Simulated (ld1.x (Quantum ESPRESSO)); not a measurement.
**Debugging a pseudopotential input (Tb, ld1.x (Quantum ESPRESSO) 7.5)**

Command:

```bash
ld1.x < Tb.in > Tb.out
```

Input:

```
&input
   title='Tb', zed=65., rel=1, dft='PBESOL', iswitch=3,
   config='[Xe] 4f9 5d0 6s2 6p0',
   nld=4, rlderiv=2.85, eminld=-5.0, emaxld=5.0, deld=0.02
 /
 &inputp
   pseudotype=5, tm=.true., lloc=1,
   nlcc=.true., new_core_ps=.true., rcore=1.10,
   file_pseudopw='Tb.pp', file_wfcaegen='ae.wfc', file_wfcncgen='nc.wfc'
 /
4
5S  1  0   2.00   0.00  1.90  1.90  0.0
5D  3  2   0.00   0.00  2.60  2.60  0.0
4F  4  3   9.00   0.00  1.15  1.15  0.0
5P  2  1   6.00   0.00  1.85  1.85  0.0
 &test
   configts(1)='4f9 5s2 5p6 5d0 6s2 6p0'
 /
```

This is an input that runs to its end, with one change: pseudotype changed from 1 to 5. The unchanged file is no sound one. The potential misses its own reference levels by up to 0.4 eV. ld1.x takes every shell without a wave as core, so the model core holds the 6s electrons as well and exchange and correlation see them twice. This cancels in the reference configuration, but the file is broken for other ones, and its errors say nothing about a proper core correction.

Question: How does the run end?

Answer: The program refuses the input: "ld1_readin: specify correct pseudotype".

```
Program LD1 v.7.5

 %%%%%%%%%%%%%%%%%%%%%%%%%%%%%%%%%%%%%%%%%%%%%%%%%%%%%%%%%%%%%%%%%%%%%%%%%%%%%%
     Error in routine ld1_readin (1):
     specify correct pseudotype
 %%%%%%%%%%%%%%%%%%%%%%%%%%%%%%%%%%%%%%%%%%%%%%%%%%%%%%%%%%%%%%%%%%%%%%%%%%%%%%

     stopping ...
```
